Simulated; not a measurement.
Reactions of `N[SiH]([SiH3])O[SiH3]`.

Calculated with an electronic-structure code (gas phase, PBE0-D4/def2-TZVP geometries, no zero-point term in ΔE). CBS: MP2 limit from def2 TZ/QZ plus the TZ coupled-cluster correction, frozen cores. This one scheme is used for every species. DFT in def2-TZVPP. Each species was taken in one conformer, which may not be the lowest.

| reaction | B2PLYP (eV) | PBE0-D4 (eV) | r2SCAN-D4 (eV) |
| --- | --- | --- | --- |
| `N[SiH]([SiH3])O[SiH3]` + H₂ → `N[SiH2]O[SiH3]` + SiH₄ | -0.38 | -0.18 | -0.21 |
| `N[SiH]([SiH3])O[SiH3]` + CH₃NH₂ → `CN[SiH](N)[SiH3]` + `O[SiH3]` | 0.68 | 0.63 | 0.65 |
| `N[SiH]([SiH3])O[SiH3]` → `N[SiH](O)[SiH2][SiH3]` | 1.03 | 0.81 | 0.91 |
| `N[SiH]([SiH3])O[SiH3]` + `CSBO` → `CSBO[SiH3]` + `N[SiH2]O[SiH3]` | -1.04 | -0.78 | -0.91 |
| `N[SiH]([SiH3])O[SiH3]` + `NC[SiH2]N` → `N[SiH2]C(N)[SiH3]` + `N[SiH2]O[SiH3]` | 0.00 | 0.10 | 0.05 |
| `N[SiH]([SiH3])O[SiH3]` + `O[SiH2]S` → `O[SiH2]S[SiH3]` + `N[SiH2]O[SiH3]` | -0.72 | -0.62 | -0.67 |
| `N[SiH]([SiH3])O[SiH3]` + H–F → `F[SiH]([SiH3])O[SiH3]` + NH₃ | -0.93 | -0.82 | -0.91 |
| `N[SiH]([SiH3])O[SiH3]` + NH₃ → `N[SiH](N)O[SiH3]` + SiH₄ | -0.89 | -0.72 | -0.82 |
| `N[SiH]([SiH3])O[SiH3]` + `BO` → `BO[SiH](N)[SiH3]` + `O[SiH3]` | 0.24 | 0.24 | 0.24 |
| `N[SiH]([SiH3])O[SiH3]` + H₂O → `O[SiH]([SiH3])O[SiH3]` + NH₃ | -0.45 | -0.39 | -0.45 |

Problem. Give the CCSD(T)/CBS values in the same order. (Best estimate.)

Solution. The program gave: -0.28, 0.67, 0.98, -1.00, 0.00, -0.72, -0.86, -0.85, 0.23, -0.40 eV.

Largest T1 diagnostic: 0.014, for `BO`.

Wall times of runs on species here (2 to 15 atoms): PBE0-D4/def2-TZVPP single point (22 runs), 0.05 to 10 s each on 2 to 4 threads, plus one NVIDIA H100 GPU for 5 of the runs; PBE0-D4/def2-TZVP relaxation (22 runs), 0.15 s to 2.4 min each on 2 to 4 threads, plus one NVIDIA H100 GPU for 6 of the runs. They ran on various AMD EPYC and Arm Neoverse processors (where recorded). Some hosts and some GPUs were shared with other jobs. The program was a development build.
